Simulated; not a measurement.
`BC/C(C)=C\F` + `[OH][Al]([OH])[F]` → `B[O][Al]([OH])[F]` + `CC(C)=CF`  (ligand exchange at a B–C bond)

Calculated with an electronic-structure code (gas phase, PBE0-D4/def2-TZVP geometries, no zero-point term in ΔE). CCSD(T)/CBS is the MP2 limit (def2-TZVPP, def2-QZVPP) plus CCSD(T) − MP2 in def2-TZVPP, frozen cores. Functionals use def2-TZVPP. Each species was taken in one conformer, which may not be the lowest.

`BC/C(C)=C\F`:

```xyz
14

B     1.337   -0.789    0.459
C     0.910   -0.259   -0.951
C    -0.359    0.075   -0.223
C    -0.586    1.481    0.236
C    -1.240   -0.876    0.115
F    -1.162   -2.125   -0.337
H     1.723   -0.024    1.295
H     1.250   -1.953    0.705
H     0.779   -1.012   -1.724
H     1.389    0.641   -1.329
H     0.310    1.880    0.714
H    -0.814    2.117   -0.624
H    -1.415    1.553    0.943
H    -2.123   -0.708    0.721
```

`[OH][Al]([OH])[F]`:

Z-matrix (Å, degrees):
```
Al
O 1 1.680
F 1 1.647 2 120.7
O 1 1.680 2 118.5 3 180.0
H 2 0.955 1 122.9 3 0.0
H 4 0.955 1 122.9 2 -180.0
```

`B[O][Al]([OH])[F]`:

```xyz
8

B    -1.831    0.665    0.125
O    -0.632    0.099   -0.036
Al    0.869   -0.601   -0.205
O     2.223    0.214    0.357
F     0.982   -2.072   -0.920
H    -2.457    0.448    1.129
H    -2.267    1.380   -0.739
H     3.111   -0.133    0.289
```

`CC(C)=CF`:

Cartesian coordinates in Å:
```
C -1.270 -0.325 0.497
C 0.079 0.147 0.066
C 0.798 -0.659 -0.966
C 0.647 1.236 0.559
F 0.054 2.005 1.488
H -1.709 0.329 1.249
H -1.208 -1.337 0.909
H -1.951 -0.374 -0.359
H 0.955 -1.685 -0.618
H 1.772 -0.231 -1.212
H 0.212 -0.722 -1.888
H 1.622 1.616 0.276
```

```tsv
level	ΔE (kJ/mol)
r2SCAN-D4	-129.7
PBE0	-131.0
HF/def2-TZVPP	-179.6
CCSD/CBS(def2)	-142.1
```

(1) What does CCSD(T)/CBS give? (Estimate.)

Largest T1 diagnostic among the species: 0.013.

## Answers

(1) The program gave: -134.9 kJ/mol. The listed levels differ from it by 5.2, 3.9, -44.7, -7.2 kJ/mol.

From PBE to PBE0 (25 % exact exchange), in def2-TZVPP and without D4, ΔE moves by −5.5 kJ/mol. In def2-TZVPP, CCSD(T) changes the Hartree–Fock value by +43.7 kJ/mol (the triples alone add +7.2 kJ/mol) and MP2 changes it by +52.1 kJ/mol.

CCSD(T)/CBS has its own doubt, a few kJ/mol and more with outer-core shells, so smaller differences from it don't rank the levels.

Wall times of runs on species here (6 to 14 atoms): PBE0-D4/def2-TZVPP single point (4 runs), 1.8 to 3.5 s each on 2 to 4 threads; r2SCAN-D4/def2-TZVPP single point (4 runs), 2.5 to 6 s each on 2 to 4 threads; MP2/def2-QZVPP single point (4 runs), 11 to 40 s each on 2 to 4 threads; PBE0-D4/def2-TZVP relaxation (4 runs), 13 to 54 s each on 2 to 4 threads; CCSD(T)/def2-TZVPP single point (4 runs), 27 s to 17 min each on 2 to 4 threads; PBE0-D4/def2-TZVP vibrational analysis (2 runs), 79 s to 2.1 min each on 2 threads. They ran on various Arm Neoverse and Intel Xeon processors (where recorded). Some hosts were shared with other jobs. The program was a development build.
